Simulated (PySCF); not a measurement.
From one molecule to another.

First species: Os(C5H4Me)(CO)2(SiH3), C8H10O2OsSi (singlet state).
SMILES: `C[c-]12->[Os+]345([SiH3])(<-[C-]#[O+])(<-[C-]#[O+])<-[cH]([cH]->3[cH]->41)[cH]->52`

Second species: C9H5FO2.
SMILES: `O=C(F)c1cc2ccccc2o1`

Levels: CAM-B3LYP/def2-SVPD for HOMO energy, LUMO energy, HOMO–LUMO gap and static isotropic polarisability; TDDFT CAM-B3LYP/def2-SVPD for lowest singlet excitation; TDA CAM-B3LYP/def2-SVPD for lowest triplet excitation (Tamm–Dancoff). Geometries: PBE0-D3(BJ)/def2-SVP. Each structure is a single optimised conformer of the isolated species (atoms past krypton carry core potentials, spin–orbit coupling is left out); the electronic structure was computed with PySCF and density fitting.

The conformers computed, where there is a choice (atom-mapped SMILES and torsion angles):
- `[O:1]=[C:2]([F:3])[c:4]1[cH:5][c:6]2[cH:7][cH:8][cH:9][cH:10][c:11]2[o:12]1`: O1–C2–C4–C5 -179°

```json
{"property": "HOMO energy", "column X": "-8.41 eV", "column Y": "-7.90 eV"}
{"property": "LUMO energy", "column X": "-1.28 eV", "column Y": "0.23 eV"}
{"property": "HOMO–LUMO gap", "column X": "7.13 eV", "column Y": "8.13 eV"}
{"property": "lowest singlet excitation", "column X": "4.73 eV", "column Y": "4.49 eV"}
{"property": "lowest triplet excitation (Tamm–Dancoff)", "column X": "3.07 eV", "column Y": "4.26 eV"}
{"property": "static isotropic polarisability", "column X": "114.2 au", "column Y": "155.7 au"}
```

(1) Which column belongs to which species?

(2) How does each property change from the first species to the second?

Answers

(1) Column X is the second species and column Y the first. The first has 22 atoms and 164 electrons, the second 17 and 84.

(2) HOMO energy -0.51 eV; LUMO energy -1.51 eV; HOMO–LUMO gap -1.00 eV; lowest singlet excitation +0.24 eV; lowest triplet excitation (Tamm–Dancoff) -1.19 eV; static isotropic polarisability -41.5 au.

On the first: The principal polarisabilities are 142.8, 149.2 and 175.1 au; their mean is the isotropic value. The vertical singlet–triplet gap S1 − T1 is 0.23 eV (TDDFT singlet less Tamm–Dancoff triplet; S1: HOMO→LUMO, weight 0.88; T1: HOMO→LUMO, weight 0.84). Atoms past krypton carry effective core potentials; spin–orbit coupling is left out.

On the second: The principal polarisabilities are 59.4, 111.1 and 172.2 au; their mean is the isotropic value. S1 lies 2.40 eV below the HOMO–LUMO gap; its leading configuration is HOMO−1→LUMO, weight 0.50, beside HOMO→LUMO, weight 0.39.

Of two timed runs behind this (TDDFT CAM-B3LYP/def2-SVPD; inputs of 17 to 22 atoms), the shorter took 1.9 min of wall time and the longer 3.2 min, on 1 to 2 threads of AMD EPYC 7R43 or Arm Neoverse V1. The hosts were shared with other jobs.
